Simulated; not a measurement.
Problem. Predict a relaxed structure of Si(GeH3)Me3 (C₃H₁₂GeSi), charge 0, singlet, at PBE0-D4/def2-SVP.

Solution. 
Cartesian coordinates in Å:
```
C -0.139 1.351 1.388
C 1.090 -1.411 0.769
C -1.782 -0.758 -0.152
Ge 0.799 0.786 -1.929
Si -0.057 -0.055 0.137
H 2.196 1.423 -1.750
H -0.123 1.871 -2.531
H 0.940 -0.331 -2.987
H -0.531 0.987 2.352
H -0.799 2.161 1.040
H 0.857 1.783 1.571
H 0.717 -1.817 1.724
H 2.108 -1.027 0.940
H 1.159 -2.244 0.052
H -1.764 -1.579 -0.885
H -2.472 0.014 -0.527
H -2.199 -1.155 0.789
```
 This is one stationary point.

The PBE0-D4/def2-SVP relaxation behind this (17 atoms in its input) needed 16 s on 4 threads of Arm Neoverse V1. The host was shared, so the time is rough. The program was a development build.
